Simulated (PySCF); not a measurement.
Magnetic shielding above rings: a mixed set.

Probes without a nucleus sit at each ring's centroid and 1 Å off its mean plane on both sides; NICS is minus the shielding there, NICSzz its component along the normal. Level: GIAO PBE0/pcSseg-1 (PySCF, non-relativistic, gas phase) on the GFN2-xTB geometries, one conformer each. Atom numbers follow the mapped SMILES.

Problem. Order these rings by mean NICS(1)zz, lowest (most negative) first (ppm).
A. ring C2–C3–C4–C8–C9–N10 in `[O:1]=[C:2]1[CH2:3][C@H:4]([CH:5]([F:6])[F:7])[CH2:8][CH2:9][NH:10]1`
B. ring N3–C4–P5–C6–C8 in `[CH3:1][CH2:2][n:3]1[cH:4][p:5][c:6]([F:7])[cH:8]1`
C. ring C3–C7–C8 in `[CH3:1][O:2][C@:3]1([C:4](=[O:5])[Cl:6])[CH2:7][C:8]1([CH3:9])[CH3:10]`
D. ring C6–C8–C9 in `[F:1][C:2]([F:3])([F:4])[O:5][C:6]1([F:7])[CH:8]=[CH:9]1`
E. ring C3–N4–N5–N7–C8 in `[CH:1]#[C:2][c:3]1[n:4][n:5]([CH3:6])[n:7][c:8]1[CH3:9]`
F. ring C3–C4–C5–C6–C7 in `[CH3:1][O:2][C@@H:3]1[CH2:4][CH2:5][CH2:6][C@H:7]1[C:8](=[O:9])[Cl:10]`
G. ring C2–P3–C4–C5–S7 in `[CH3:1][c:2]1[p:3][cH:4][c:5]([F:6])[s:7]1`

Solution. E (-30.0), B (-25.6), G (-19.6), C (-18.0), D (-16.0), F (-2.3), A (-0.1).

| SMILES | ring | NICS(0) | NICS(1) | NICS(1)zz | HOMA | rms pucker (Å) | ring atoms with four or more neighbours |
| --- | --- | --- | --- | --- | --- | --- | --- |
| C#Cc1nn(C)nc1C | 5-membered ring with 3 N; formal bonds all aromatic | -12.6 | -12.6 | -30.0 | 0.96 | 0.00 | 0 |
| CCn1cpc(F)c1 | 5-membered ring with N and P; formal bonds all aromatic | -14.2 | -10.7 | -25.6 | 0.85 | 0.00 | 0 |
| Cc1pcc(F)s1 | 5-membered ring with P and S; formal bonds all aromatic | -11.0 | -9.5 | -19.6 | 0.69 | 0.00 | 0 |
| CO[C@]1(C(=O)Cl)CC1(C)C | 3-membered carbocycle; formal bonds all single | -41.6 | -7.7 | -18.0 | – | 0.00 | 3 |
| FC(F)(F)OC1(F)C=C1 | 3-membered carbocycle; formal bonds 1 double, 2 single | -28.3 | -9.1 | -16.0 | – | 0.00 | 1 |
| CO[C@@H]1CCC[C@H]1C(=O)Cl | 5-membered carbocycle; formal bonds all single | -6.2 | -4.0 | -2.3 | – | 0.18 | 5 |
| O=C1C[C@H](C(F)F)CCN1 | 6-membered ring with N; formal bonds all single | -2.2 | -1.9 | -0.1 | – | 0.20 | 4 |

NICS(0) gives another order. The isotropic NICS(1) gives another order. HOMA uses Krygowski's 1993 parameters; it is left out where a ring has a four-coordinate atom, a triple bond, no multiple bond or a kind of bond without parameters. NICS(1) and NICS(1)zz are means over the two faces.

Timing: 7 timed runs behind this (PBE0/pcSseg-1 NMR shielding; inputs of 11 to 21 atoms) needed 16 s to 2.5 min of wall time each (median 46 s), on one thread of various Arm Neoverse and Intel Xeon processors (where recorded). Some hosts were shared with other jobs, which can slow a run.
